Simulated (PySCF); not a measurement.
Input for PySCF (benzene cation with the C5–H11 bond stretched far beyond its equilibrium length, not a relaxed structure):
```python
from pyscf import gto, scf, dft

mol = gto.M(
    atom='''
C    -0.765961    1.134576    0.043215
C    -1.362820   -0.125510   -0.052862
C    -0.611660   -1.290375    0.001809
C     0.765961   -1.134576   -0.043215
C     1.362820    0.125510    0.052862
C     0.611660    1.290375   -0.001809
H    -1.380485    2.008172    0.239768
H    -2.426620   -0.203562   -0.257021
H    -1.072546   -2.263294   -0.061904
H     1.380485   -2.008172   -0.239768
H     3.064900    0.250394    0.379516
H     1.072546    2.263294    0.061904
''',
    basis='3-21g',
    charge=1,
    spin=1,
    verbose=4,
)

mf = dft.UKS(mol)
mf.xc = 'tpss'
mf.kernel()
```

Task: What does this run give for the total energy, <S^2>, HOMO energy, Mulliken (on the basis functions themselves) charges in atom order, number of basis functions, nuclear repulsion energy?

Result: 
total energy: -230.583924 Ha
<S^2>: 0.759
HOMO energy: -12.42 eV
Mulliken (on the basis functions themselves) charges in atom order: C1 -0.14, C2 -0.14, C3 -0.17, C4 -0.17, C5 0.02, C6 -0.20, H7 0.32, H8 0.32, H9 0.31, H10 0.33, H11 0.22, H12 0.31
number of basis functions: 66
nuclear repulsion energy: 201.9684 Eh

These values belong to the state on which the SCF converged, which isn't shown to be the lowest.

Task: Roughly what does it cost on one core?

Result: about 40 core-seconds (a rough figure).
